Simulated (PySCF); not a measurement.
**Spinor energies of Po(46+) (polonium, charge +46)**

Start: [Kr] 4d2; 4d3/2 filled at m_j = +1/2, +3/2. Calculated with PySCF 2.14 in an uncontracted even-tempered set (16 s from 6.3 bohr⁻², ratio 2.8; 14 p from 8.2 bohr⁻², ratio 2.8; 9 d from 8.2 bohr⁻², ratio 2.8; 3 f from 30 bohr⁻², ratio 3): generalised Hartree-Fock with the X2C-1e Hamiltonian and a Gaussian nucleus; one run each with spin-orbit coupling (SO) switched off, then screened by Boettger's factors.

| spinor shell | electrons | ε, spin-free (eV) | ε, screened SO (eV) | weight of nominal j (screened SO) | rms radius, screened SO (bohr) |
| --- | --- | --- | --- | --- | --- |
| 1s1/2 | 2 | -95934.3 | -95887.1 | 1.000 | 0.0175 |
| 2s1/2 | 2 | -19351.3 | -19335.0 | 1.000 | 0.0706 |
| 2p1/2 | 2 | -16868.7 | -18654.8 | 1.000 | 0.0596 |
| 2p3/2 | 4 | -16868.7 | -16188.0 | 1.000 | 0.0681 |
| 3s1/2 | 2 | -6426.7 | -6420.4 | 1.000 | 0.178 |
| 3p1/2 | 2 | -5702.7 | -6118.7 | 1.000 | 0.170 |
| 3d3/2 | 4 | -4991.0 | -5063.3 | 1.000 | 0.162 |
| 3d5/2 | 6 | -4991.0 | -4936.7 | 1.000 | 0.166 |
| 4s1/2 | 2 | -2924.9 | -2922.4 | 1.000 | 0.374 |
| 4p1/2 | 2 | -2656.6 | -2795.5 | 1.000 | 0.368 |
| 4p3/2 | 4 | -2656.6 | -2600.7 | 1.000 | 0.395 |
| 4d3/2 | 2 | -2397.3 | -2417.6 | 0.999 | 0.376 |

Problem. Where does 3p3/2 lie, and what is the 3p spin-orbit splitting (screened SO)?

Solution. At -5538.3 eV, 580.35 eV above 3p1/2.

```
   quantity     spin-free   screened SO
E (hartree)  -20718.93122  -20765.62079
        M_J             2             2
       ⟨J²⟩         8.001         6.008
       ⟨L²⟩        12.001        10.191
       ⟨S²⟩         2.000         1.620
```

Each row is a mean over spinors that exchange with the open shell spreads.

Breit and QED terms are absent; they matter most for the inner s and p1/2 levels.

Densities and radii are taken from the X2C orbitals without a picture-change correction, which distorts them close to the nucleus.

Without spin-orbit coupling the j labels of p, d and f shells carry no meaning; the spin-free column gives the mean over the occupied spinors of each nl shell, and its ⟨J²⟩ belongs to a mixture of degenerate components.

Time and hardware: of two timed runs behind this, the shorter took 6.2 s of wall time and the longer 17 s, on one thread of Intel Xeon Platinum 8375C. The hosts were shared with other jobs. Work shared with other runs, such as the integrals, isn't counted.
